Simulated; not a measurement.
Gas-phase electronic energies from the program, PBE0-D4/def2-TZVP geometries. CBS: MP2 limit from def2 TZ/QZ plus the TZ coupled-cluster correction, frozen cores. Functionals use def2-TZVPP. B3LYP here is the variant with VWN-RPA as its local correlation; programs differ in this. Elements past krypton have def2 core potentials. For Hf outer-core shells are correlated without core-valence functions, which leaves a few kJ/mol of doubt a bond. Each species was taken in one conformer, which may not be the lowest.

Consider the ligand exchange at the Si–O bond: `C[O][Hf]([NH2])([OH])[O][SiH3]` + `[SiH3]SS` → `[SiH3]SS[SiH3]` + `C[O][Hf]([NH2])([OH])[OH]`.

`C[O][Hf]([NH2])([OH])[O][SiH3]`:

Cartesian coordinates in Å:
```
C 1.577 1.645 -1.933
O 0.658 1.182 -1.003
Hf -0.531 0.546 0.359
N -2.397 0.402 -0.456
O -0.690 1.682 1.909
O 0.103 -1.232 0.904
Si 0.449 -2.769 1.295
H 1.072 1.935 -2.862
H 2.113 2.520 -1.550
H 2.313 0.869 -2.171
H -3.258 0.599 0.033
H -2.618 0.131 -1.403
H -0.482 2.285 2.615
H 0.244 -3.669 0.125
H -0.423 -3.240 2.406
H 1.868 -2.888 1.731
```

`[SiH3]SS`:

Z-matrix (Å, degrees):
```
Si
S 1 2.143
H 1 1.484 2 110.0
H 1 1.482 2 110.2 3 121.2
H 1 1.487 2 106.0 3 -119.1
S 2 2.065 1 97.1 3 -62.7
H 6 1.346 2 98.0 1 89.3
```

`[SiH3]SS[SiH3]`:

Z-matrix (Å, degrees):
```
Si
S 1 2.143
H 1 1.483 2 110.1
H 1 1.483 2 110.1 3 -121.3
H 1 1.486 2 105.7 3 119.3
S 2 2.082 1 96.5 3 60.8
Si 6 2.143 2 96.5 1 96.3
H 7 1.483 6 110.1 2 60.9
H 7 1.483 6 110.1 2 -60.4
H 7 1.486 6 105.7 2 -179.8
```

`C[O][Hf]([NH2])([OH])[OH]`:

Z-matrix (Å, degrees):
```
C
O 1 1.385
H 1 1.097 2 110.8
H 1 1.097 2 111.2 3 120.2
H 1 1.097 2 110.7 3 -119.7
Hf 2 1.927 1 165.4 3 -114.4
O 6 1.936 2 108.8 1 111.9
N 6 2.045 2 110.4 1 -4.9
O 6 1.938 2 108.6 1 -122.0
H 7 0.951 6 158.7 2 51.1
H 8 1.010 6 125.6 2 91.8
H 8 1.010 6 125.7 2 -90.5
H 9 0.951 6 155.9 2 -32.3
```

```csv
level,ΔE (kJ/mol),difference from CCSD(T)/CBS
PBE-D4,41.8,-15.4
r2SCAN-D4,54.9,-2.3
PBE0-D4,47.6,-9.6
B3LYP-D4,58.3,1.1
ωB97X-V,58.8,1.6
ωB97M-V,57.3,0.1
B2PLYP,64.8,7.6
PBE,46.1,-11.1
r2SCAN,55.5,-1.7
PBE0,51.2,-6.0
B3LYP,65.7,8.5
HF/def2-TZVPP,84.8,27.6
MP2/def2-TZVPP,59.6,2.4
SCS-MP2/def2-TZVPP,67.0,9.8
CCSD/def2-TZVPP,68.1,10.9
CCSD(T)/def2-TZVPP,64.0,6.8
HF/def2-QZVPP,86.7,29.5
MP2/def2-QZVPP,56.4,-0.8
SCS-MP2/def2-QZVPP,63.8,6.6
HF/CBS(def2),86.9,29.7
MP2/CBS(def2),52.8,-4.4
CCSD/CBS(def2),61.3,4.1
CCSD(T)/CBS,57.2,0
```

Largest T1 diagnostic among the species: 0.015.

From PBE to PBE0 (25 % exact exchange), in def2-TZVPP and without D4, ΔE moves by +5.1 kJ/mol. In def2-TZVPP, CCSD(T) changes the Hartree–Fock value by −20.8 kJ/mol (the triples alone add −4.1 kJ/mol) and MP2 changes it by −25.2 kJ/mol.

CCSD(T)/CBS has its own doubt, a few kJ/mol and more with outer-core shells, so smaller differences from it don't rank the levels.

Wall-clock times of runs on species here (7 to 16 atoms): PBE0-D4/def2-TZVPP single point (4 runs), 2 to 2.9 s each on 2 to 4 threads, plus one NVIDIA H100 GPU for 2 of the runs; B3LYP-D4/def2-TZVPP single point (4 runs), 2.2 to 4.2 s each on 2 to 4 threads, plus one NVIDIA H100 GPU for 2 of the runs; MP2/def2-QZVPP single point (4 runs), 3.8 to 14 s each on 2 to 4 threads, plus one NVIDIA H100 GPU for 2 of the runs; PBE0-D4/def2-TZVP vibrational analysis (3 runs), 71 s to 2.5 min each on 2 threads, plus one NVIDIA H100 GPU for 2 of the runs. They ran on various AMD EPYC, Arm Neoverse and Intel Xeon processors (where recorded). Some hosts and some GPUs were shared, so the times are rough. The program was a development build.
